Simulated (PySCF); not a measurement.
One of the candidates below gave these computed data.

All candidates are C5H7F3N2.

| technique | computed result |
| --- | --- |
| 1H NMR | chemical shifts (computed TMS as zero) by class: 6.98 (1 H), 6.35 (1 H), 4.48 (1 H), 4.39 (1 H), 3.00 (3 H) ppm [GIAO PBE0/pcSseg-1] |
| 13C NMR | chemical shifts (computed TMS as zero) by class: 149.6 (1 C), 130.7 (1 C), 118.4 (1 C), 90.1 (1 C), 29.2 (1 C) ppm [GIAO PBE0/pcSseg-1] |
| Rotational structure | rotational constants A, B, C: 3.218, 0.596, 0.553 GHz [GFN2-xTB] |
| NMR, other nuclei | isotropic shieldings of nuclei other than C and H, by class: -138 (1 N), 94 (1 N), 246 (3 F) ppm [GIAO PBE0/pcSseg-1] |
| Dipole | 4.49 D [PBE0/pcSseg-1] |

The electronic properties come from PySCF, for the isolated species, density fitting. Levels stand in brackets. One conformer (not necessarily the lowest) at the GFN2-xTB geometry, without solvent, vibrations or thermal averaging. GFN2-xTB frequencies show an imaginary mode (28i cm⁻¹), so this geometry is no minimum at that level. NMR values are class means; diastereotopic atoms form classes of their own.

**Question.** Which candidate is it?
A. `C=CN(C)/N=C/C(F)(F)F`
B. `C/C=N\N=C(/C)C(F)(F)F`
C. `CC(C)=N/N=C/C(F)(F)F`
D. `C=N/N=C(\CC)C(F)(F)F`

**Answer.** A. It is `C=CN(C)/N=C/C(F)(F)F`. Numbering: `[CH2:1]=[CH:2][N:3]([CH3:4])/[N:5]=[CH:6]/[C:7]([F:8])([F:9])[F:10]`. Its formula, C5H7F3N2, gives 2 degrees of unsaturation: 0 rings and 2 π bonds in the structure found. 5 carbons fall into 5 classes; from least to most shielded: vinylic carbon bearing nitrogen [C2] (149.6 ppm), CF3 carbon [C7] (130.7 ppm), C=N carbon [C6] (118.4 ppm), terminal =CH2 carbon [C1] (90.1 ppm), N-methyl carbon [C4] (29.2 ppm). Hydrogen classes from least to most shielded: 1 H on a vinylic carbon bearing nitrogen, C2 (6.98 ppm), 1 H on a C=N carbon, C6 (6.35 ppm), 1 H on a terminal =CH2 carbon, C1 (4.48 ppm), 1 H on a terminal =CH2 carbon, C1 (4.39 ppm), 3 H on an N-methyl carbon, C4 (3.00 ppm, a mean of values up to 1.2 ppm apart in this geometry). The other shieldings belong to: -138 ppm, C=N nitrogen [N5]; 94 ppm, nitrogen bonded to 2 C and N [N3]; 246 ppm, fluorine of a CF3 group [F8/F9/F10]. By its constants the optimised geometry is an asymmetric top.

The others, at the same levels:
- `C/C=N\N=C(/C)C(F)(F)F` fails: its computed 13C shifts are 130.4 (1 C), 125.7 (1 C), 124.0 (1 C), 16.4 (1 C), 11.4 (1 C) ppm, 1H shifts are 6.38 (1 H), 1.93 (3 H), 1.74 (3 H) ppm and rotational constant A is 2.548 GHz (against 3.218 GHz).
- `C=N/N=C(\CC)C(F)(F)F` fails: its computed 13C shifts are 130.8 (1 C), 125.8 (1 C), 112.6 (1 C), 24.7 (1 C), 19.2 (1 C) ppm, 1H shifts are 6.13 (1 H), 6.11 (1 H), 2.26 (2 H), 1.31 (3 H) ppm and rotational constant A is 1.860 GHz (against 3.218 GHz).
- `CC(C)=N/N=C/C(F)(F)F` fails: its computed 13C shifts are 130.5 (1 C), 130.4 (1 C), 115.6 (1 C), 27.1 (1 C), 17.4 (1 C) ppm, 1H shifts are 6.22 (1 H), 2.03 (3 H), 1.73 (3 H) ppm and rotational constant A is 3.364 GHz (against 3.218 GHz).

Each candidate is one conformer, not necessarily the lowest. The conformers computed, where there is a choice (atom-mapped SMILES and torsion angles):
- `[CH2:1]=[CH:2][N:3]([CH3:4])/[N:5]=[CH:6]/[C:7]([F:8])([F:9])[F:10]`: C1–C2–N3–C4 -2°, C2–N3–N5–C6 -179°, N5–C6–C7–F8 176°
- `[CH3:1]/[CH:2]=[N:3]\[N:4]=[C:5](/[CH3:6])[C:7]([F:8])([F:9])[F:10]`: C2–N3–N4–C5 -103°, N4–C5–C7–F8 -118°
- `[CH2:1]=[N:2]/[N:3]=[C:4](\[CH2:5][CH3:6])[C:7]([F:8])([F:9])[F:10]`: C1–N2–N3–C4 -106°, N3–C4–C5–C6 90°, N3–C4–C7–F8 -5°
- `[CH3:1][C:2]([CH3:3])=[N:4]/[N:5]=[CH:6]/[C:7]([F:8])([F:9])[F:10]`: C2–N4–N5–C6 103°, N5–C6–C7–F8 131°

Timing: 4 timed runs behind this (PBE0/pcSseg-1 NMR shielding; inputs of 17 atoms) needed 36 to 90 s of wall time each, on one thread of Arm Neoverse V1 or Arm Neoverse V2 (where recorded). Some hosts were shared with other jobs.
